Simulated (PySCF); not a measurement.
PBE against PBE0 for molecules with a metal or metalloid centre: HOMO–LUMO gap of the Kohn–Sham levels.

Values in eV, from PySCF. Where two bases are given, the first is that of PBE. PBE0 is a level with its own limits.

```csv
system,basis,PBE,PBE0,PBE − PBE0
B(H)3(MeCN) singlet,def2-TZVP,5.00,7.20,-2.20
Sn(F)2(Br)(NH2) singlet,def2-TZVP,3.72,6.18,-2.46
Ge(Cl)(Br)2(OH) singlet,def2-TZVP,4.45,6.69,-2.24
Sn(Me)2(OH)2 singlet,def2-TZVP,5.02,7.36,-2.35
Be(I)(Me) singlet,def2-TZVP,5.69,7.60,-1.91
Sn(H)3(SMe) singlet,def2-TZVP,4.16,6.18,-2.02
Bi(H)3 singlet,def2-TZVP,5.82,7.57,-1.75
C[Si](O)(O)CC[SiH3] singlet,def2-SVP,5.93,8.13,-2.21
Cd(Me)(SMe) singlet,def2-TZVP,3.79,5.67,-1.88
CB(C)N(C)[SiH3] singlet,def2-SVP,5.75,8.01,-2.26
In(H)(Et)(OEt) singlet,def2-SVP,3.89,5.98,-2.09
C[SiH2][N](C)[GeH3] singlet,def2-TZVP,5.03,7.19,-2.16
Te(Me)(tBu) singlet,def2-SVP,3.43,5.33,-1.90
Mg(Me)(NH2) singlet,def2-TZVP,3.46,5.48,-2.02
Al(H)(Me)(SiH3) singlet,def2-TZVP,3.77,5.60,-1.83
Ga(H)(OMe)(NH2) singlet,def2-TZVP,4.89,7.12,-2.22
[OH][Al]([OH])[Ge]([Cl])([Cl])[Cl] singlet,def2-TZVP,4.69,6.80,-2.10
Al(F)(Vi)2 singlet,def2-TZVP,4.41,6.62,-2.21
Si(H)2(OH)(NH2) singlet,def2-TZVP,6.25,8.55,-2.30
Sn(OMe)2(OEt)(NH2) singlet,def2-SVP,3.66,6.27,-2.61
K(OtBu) singlet,def2-TZVP,1.95,3.78,-1.84
B(Et)2(OMe) singlet,def2-SVP,5.60,8.00,-2.40
Ga(GeH3)2(OMe) singlet,def2-TZVP,3.60,5.36,-1.76
[CH3][Al]([CH3])/[CH]=C/[SiH2]Cl singlet,def2-SVP,3.83,5.94,-2.11
```

Problem. What do these rows say about the size and sign of the difference from PBE0?

Solution. The mean difference from PBE0 is -2.12 eV (median -2.13) and the mean absolute one 2.12 eV (median 2.13); PBE lies above in 0 and below in 24 of 24 cases. It is closest for Bi(H)3 singlet (-1.75), Ga(GeH3)2(OMe) singlet (-1.76), Al(H)(Me)(SiH3) singlet (-1.83) and furthest off for Sn(OMe)2(OEt)(NH2) singlet (-2.61), Sn(F)2(Br)(NH2) singlet (-2.46), B(Et)2(OMe) singlet (-2.40).
